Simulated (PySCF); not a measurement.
A series of derivatives of CC#CC=CC=O

Parent skeleton `[CH3:1][C:2]#[C:3][CH:4]=[CH:5][CH:6]=[O:7]`; one hydrogen on atom 5 is replaced by X. Hydrogens on one atom are averaged.

Non-relativistic, a single conformation, isolated molecule, fast rotation and ring inversion assumed for equivalent nuclei. σ from GIAO-PBE0/pcSseg-1; geometry: GFN2-xTB; PySCF 2.14.

Referencing at the same level of theory: 13C, 1H vs TMS; H2O for 17O.

(1) Order these by the shift of H(C4), most shielded first.
A. X = N=CH2
B. X = CH2OH
C. X = CH2CN
D. X = vinyl
E. X = COOH
F. X = OCH3

(2) Order these by the shift of C4, most shielded first.
A. X = CH2CN
B. X = N=CH2
C. X = vinyl
D. X = CH2OH
E. X = OCH3
F. X = COOH

## Answers

(1) F (6.37 ppm), A (6.57 ppm), B (6.70 ppm), D (6.88 ppm), C (7.43 ppm), E (7.61 ppm).

(2) E (121.3 ppm), B (124.7 ppm), C (130.4 ppm), D (136.0 ppm), A (141.2 ppm), F (147.8 ppm).

Unscaled 17O shifts of doubly bonded oxygen tend to come out too high, by tens of ppm or more. Experimental scales use liquid or dissolved standards, which lie at an offset from isolated H2O (liquid H2O: subtract about 36 ppm).

Cost: 6 timed runs behind this (PBE0/pcSseg-1 NMR shielding; inputs of 16 to 17 atoms) needed 74 s to 4.3 min of wall time each (median 2.4 min), on one thread of Intel Xeon at 2.5 GHz or Intel Xeon at 2.7 GHz. The hosts were shared, so the times are rough.
